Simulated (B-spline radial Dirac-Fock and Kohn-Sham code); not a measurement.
**Dipole and non-dipole photoemission parameters of Cm⁵⁺ 6s**

System: Cm⁵⁺, configuration 1s2 2s2 2p6 3s2 3p6 3d10 4s2 4p6 4d10 4f14 5s2 5p6 5d10 5f5 6s2 6p6; threshold 117.9 eV (orbital energy of the model). Model: Dirac-Hartree-Slater photoionisation with a Latter tail; cross sections with all multipoles, angular parameters from the dipole term and its interference with E2. Program: a radial atomic solver.

```
hν (eV)  σ (kb)       β       γ
    132    61.2  -0.568  -0.064
    150    53.6  -0.336  -0.103
    158    50.3  -0.225  -0.077
    173    45.6  -0.037  -0.057
    220    34.1   0.353   0.062
    237    31.1   0.444   0.095
    400    16.8   0.971   0.296
    559    11.0   1.182   0.443
    705    8.01   1.300   0.521
    955       ?       ?       ?
    992    4.98   1.436   0.604
   1050    4.58   1.454   0.615
 1253.6    3.51   1.503   0.641
 1486.9    2.72   1.547   0.654
   2000    1.72   1.611   0.649
   2060    1.64   1.616   0.646
   2370    1.31   1.641   0.626
   2850   0.973   1.670   0.582
   3260   0.779   1.688   0.538
   4000   0.554   1.714   0.454
   5170   0.360   1.742   0.326
   6030   0.276   1.757   0.239
 8047.8   0.166   1.781   0.067
   9190   0.130   1.791  -0.008
  13600  0.0630   1.814  -0.178
```

Q: Give the values at 955 eV.

A: σ = 5.26 kb, β = 1.424, γ = 0.595.

Values without a named source are computed, but for edge energies of neutral atoms, which are taken from tables.
